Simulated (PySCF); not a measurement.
Compound: C2H10N2Si.
SMILES with atom numbers: `[CH3:1][CH2:2][NH:3][SiH2:4][NH2:5]` (hydrogens: H6, H7, H8 on C1; H9, H10 on C2; H11 on N3; H12, H13 on Si4; H14, H15 on N5)

The same species was optimised twice, with GFN2-xTB and with PBE0-D3(BJ)/def2-SVP (PySCF), and the same property calculations (PySCF, gas phase) were run on both structures.

```csv
coordinate,GFN2-xTB,PBE0-D3(BJ)/def2-SVP,change
Si4–H13 (Å),1.471,1.502,+0.031
Si4–H12 (Å),1.471,1.502,+0.031
C1–H6 (Å),1.087,1.102,+0.015
C1–H7 (Å),1.087,1.101,+0.014
C1–H8 (Å),1.088,1.102,+0.014
C2–H9 (Å),1.092,1.103,+0.011
C2–H10 (Å),1.097,1.106,+0.009
N3–Si4 (Å),1.718,1.726,+0.008
C1–C2 (Å),1.528,1.523,-0.005
N3–H11 (Å),1.010,1.015,+0.005
C2–N3 (Å),1.440,1.445,+0.005
Si4–N5 (Å),1.726,1.724,-0.002
N3–Si4–N5 (°),102.7,108.0,+5.3
C2–N3–Si4 (°),123.0,126.3,+3.3
H9–C2–H10 (°),108.1,105.5,-2.6
C2–N3–H11 (°),111.5,113.8,+2.3
H12–Si4–H13 (°),109.4,107.1,-2.3
N3–Si4–H12 (°),104.8,103.4,-1.4
C2–C1–H7 (°),109.9,110.9,+1.0
H7–C1–H8 (°),108.5,107.5,-1.0
C1–C2–N3–Si4 (°),-82,-92,-10
C2–N3–Si4–N5 (°),-179,-151,+28
```

Rotational constants: A = 10436, B = 1824, C = 1757 MHz (GFN2-xTB) against A = 11940, B = 1698, C = 1617 MHz (PBE0-D3(BJ)/def2-SVP). Point groups within 0.08 Å: C1 and C1. End groups have turned between the structures, so H14, H15 are left out of the comparison.

On the GFN2-xTB structure: isotropic polarisability (au) 67.7 [CAM-B3LYP/def2-SVPD]; HOMO (eV) -8.09 [CAM-B3LYP/def2-SVPD]; LUMO (eV) 1.25 [CAM-B3LYP/def2-SVPD]; dipole (D) 0.44 [CAM-B3LYP/def2-SVPD]; HOMO (eV) -6.63 [PBE0/pcSseg-1]; LUMO (eV) 0.95 [PBE0/pcSseg-1]; dipole (D) 0.56 [PBE0/pcSseg-1]; GIAO shielding of C1 (ppm) 163.1 [PBE0/pcSseg-1]; GIAO shielding of C2 (ppm) 146.5 [PBE0/pcSseg-1]; GIAO shielding of N3 (ppm) 224.3 [PBE0/pcSseg-1]; GIAO shielding of Si4 (ppm) 383.8 [PBE0/pcSseg-1]; GIAO shielding of N5 (ppm) 257.0 [PBE0/pcSseg-1].

Question: What do these properties become on the PBE0-D3(BJ)/def2-SVP structure?

Answer: 
```json
{"property": "isotropic polarisability (au)", "level": "CAM-B3LYP/def2-SVPD", "on GFN2-xTB": "67.7", "on PBE0-D3(BJ)/def2-SVP": "69.8", "change": "+2.1"}
{"property": "HOMO (eV)", "level": "CAM-B3LYP/def2-SVPD", "on GFN2-xTB": "-8.09", "on PBE0-D3(BJ)/def2-SVP": "-8.05", "change": "+0.04"}
{"property": "LUMO (eV)", "level": "CAM-B3LYP/def2-SVPD", "on GFN2-xTB": "1.25", "on PBE0-D3(BJ)/def2-SVP": "1.29", "change": "+0.04"}
{"property": "dipole (D)", "level": "CAM-B3LYP/def2-SVPD", "on GFN2-xTB": "0.44", "on PBE0-D3(BJ)/def2-SVP": "0.77", "change": "+0.33"}
{"property": "energy, GFN2-xTB geometry as zero (kcal/mol)", "level": "CAM-B3LYP/def2-SVPD", "on GFN2-xTB": "0.0", "on PBE0-D3(BJ)/def2-SVP": "-3.1", "change": "-3.1"}
{"property": "HOMO (eV)", "level": "PBE0/pcSseg-1", "on GFN2-xTB": "-6.63", "on PBE0-D3(BJ)/def2-SVP": "-6.61", "change": "+0.02"}
{"property": "LUMO (eV)", "level": "PBE0/pcSseg-1", "on GFN2-xTB": "0.95", "on PBE0-D3(BJ)/def2-SVP": "1.27", "change": "+0.32"}
{"property": "dipole (D)", "level": "PBE0/pcSseg-1", "on GFN2-xTB": "0.56", "on PBE0-D3(BJ)/def2-SVP": "0.91", "change": "+0.35"}
{"property": "energy, GFN2-xTB geometry as zero (kcal/mol)", "level": "PBE0/pcSseg-1", "on GFN2-xTB": "0.0", "on PBE0-D3(BJ)/def2-SVP": "-2.8", "change": "-2.8"}
{"property": "GIAO shielding of C1 (ppm)", "level": "PBE0/pcSseg-1", "on GFN2-xTB": "163.1", "on PBE0-D3(BJ)/def2-SVP": "160.5", "change": "-2.6"}
{"property": "GIAO shielding of C2 (ppm)", "level": "PBE0/pcSseg-1", "on GFN2-xTB": "146.5", "on PBE0-D3(BJ)/def2-SVP": "144.2", "change": "-2.3"}
{"property": "GIAO shielding of N3 (ppm)", "level": "PBE0/pcSseg-1", "on GFN2-xTB": "224.3", "on PBE0-D3(BJ)/def2-SVP": "215.3", "change": "-9.0"}
{"property": "GIAO shielding of Si4 (ppm)", "level": "PBE0/pcSseg-1", "on GFN2-xTB": "383.8", "on PBE0-D3(BJ)/def2-SVP": "387.0", "change": "+3.2"}
{"property": "GIAO shielding of N5 (ppm)", "level": "PBE0/pcSseg-1", "on GFN2-xTB": "257.0", "on PBE0-D3(BJ)/def2-SVP": "246.3", "change": "-10.7"}
```

The heavy atoms differ by 0.212 Å rms after alignment. Among the bonds compared Si4–H12 and Si4–H13 change most and about equally (+0.031 Å). Changes are differences of the printed values. Neither structure is proved a minimum here.

Conformer computed: `[CH3:1][CH2:2][NH:3][SiH2:4][NH2:5]`: C1–C2–N3–Si4 -92°, C2–N3–Si4–N5 -151°, H–N5–Si4–N3 -151°, H–N5–Si4–N3 61°.

Wall time of the runs with 15 atoms in the input: PBE0/pcSseg-1 NMR shielding (2 runs), 12 to 26 s each; TDDFT CAM-B3LYP/def2-SVPD (2 runs), 40 to 61 s each; PBE0-D3(BJ)/def2-SVP geometry optimisation, 70 s. They ran on one thread of various Arm Neoverse and Intel Xeon processors. This isn't a like-for-like benchmark. The hosts were shared, so the times are rough.
